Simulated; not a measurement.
`[CH3][Al-]([CH3])([Cl])[OH+][SiH3]`. The species carries charge 0 and has multiplicity 1.

| atom | x (Å) | y (Å) | z (Å) |
| --- | --- | --- | --- |
| C1 | -0.115 | 2.336 | -0.182 |
| Al2 | -0.874 | 0.540 | -0.130 |
| C3 | -0.761 | -0.686 | -1.652 |
| Cl4 | -2.668 | 0.334 | 1.079 |
| O5 | 0.180 | -0.420 | 1.268 |
| Si6 | 1.458 | -1.513 | 1.085 |
| H7 | -0.680 | 2.984 | -0.860 |
| H8 | -0.125 | 2.814 | 0.801 |
| H9 | 0.921 | 2.330 | -0.540 |
| H10 | 0.255 | -0.768 | -2.054 |
| H11 | -1.108 | -1.695 | -1.408 |
| H12 | -1.389 | -0.329 | -2.476 |
| H13 | -0.483 | -0.578 | 1.956 |
| H14 | 0.933 | -2.825 | 0.648 |
| H15 | 2.327 | -0.894 | 0.066 |
| H16 | 2.130 | -1.629 | 2.399 |

Task: What are the harmonic wavenumbers in cm⁻¹ at PBE0-D4/def2-TZVP (finite differences of forces, unscaled)? (Best estimate.)

Result: The calculation gave: 37, 72, 89, 98, 119, 127, 145, 169, 179, 203, 343, 407, 447, 592, 597, 612, 677, 702, 708, 722, 743, 817, 940, 949, 967, 1037, 1222, 1223, 1439, 1444, 1447, 1451, 2257, 2270, 2294, 3027, 3031, 3101, 3107, 3112, 3118, 3750.

Task: Is this a minimum?

Result: Yes, all 42 modes are real.

Task: Give the ideal-gas thermochemistry at 298.15 K and 1 bar (rigid rotor, harmonic oscillator; point group C1, symmetry number 1).

Result: Zero-point energy 297.8 kJ/mol; H(298) − E = 331.9 kJ/mol; entropy 456.7 J/(mol·K), of which translation 170.5, rotation 123.1, vibration 163.0; G(298) − E = 195.7 kJ/mol. Modes under 100 cm⁻¹ are hindered rotations or soft bends, so the harmonic entropy is rough.

Wall times of runs on this molecule (16 atoms): PBE0-D4/def2-TZVP relaxation, 84 s; PBE0-D4/def2-TZVP vibrational analysis, 7 min. They ran on 4 threads of Arm Neoverse V2. The hosts were shared with other jobs. The program was a development build.
